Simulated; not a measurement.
Effect of the nuclear size on the hassium ion Hs+, [Rn] 5f14 6d5 7s2. All-electron calculation, Dirac Kohn-Sham, exchange-only LDA, spin-unpolarised, spherical densities, finite nucleus; open shells fill j = l - 1/2 first; Fermi nuclear charge, rms radius 5.97 fm. Program: a radial shooting solver on a logarithmic mesh with Libxc functionals. The rms radius is varied about that value; shifts are against it.

rms radius (fm)	total energy shift (eV)	density at nucleus (e/bohr^3)	1s1/2 shift (meV)	2s1/2 shift (meV)	6s1/2 shift (meV)	6p1/2 shift (meV)	7s1/2 shift (meV)	6d5/2 shift (meV)	7p1/2 (empty) shift (meV)
4.7733	-661	2.954e+07	-240000	-48800	-212	-17.1	-22.0	10.3	1.91
5.4714	-277	2.633e+07	-101000	-20500	-88.9	-7.20	-9.23	4.30	0.798
5.9666	0	2.448e+07	0.000	0.000	0.000	0.000	0.000	0.000	0.000
6.1695	115	2.38e+07	41800	8460	36.7	3.00	3.82	-1.78	-0.329
7.3926	819	2.043e+07	298000	60300	262	21.6	27.2	-12.7	-2.33

Slopes of the eigenvalues against <r^2> in GHz/fm^2, as finite differences over the two radii next to the reference (eigenvalue slopes, not the field-shift constants of lines): 1s1/2 4240000, 2s1/2 860000, 6s1/2 3740, 6p1/2 304, 7s1/2 388, 6d5/2 -181, 7p1/2 (empty) -33.5.

Cost: 5 timed runs behind this took 0.3 s of wall time each, on one thread (processor not recorded).
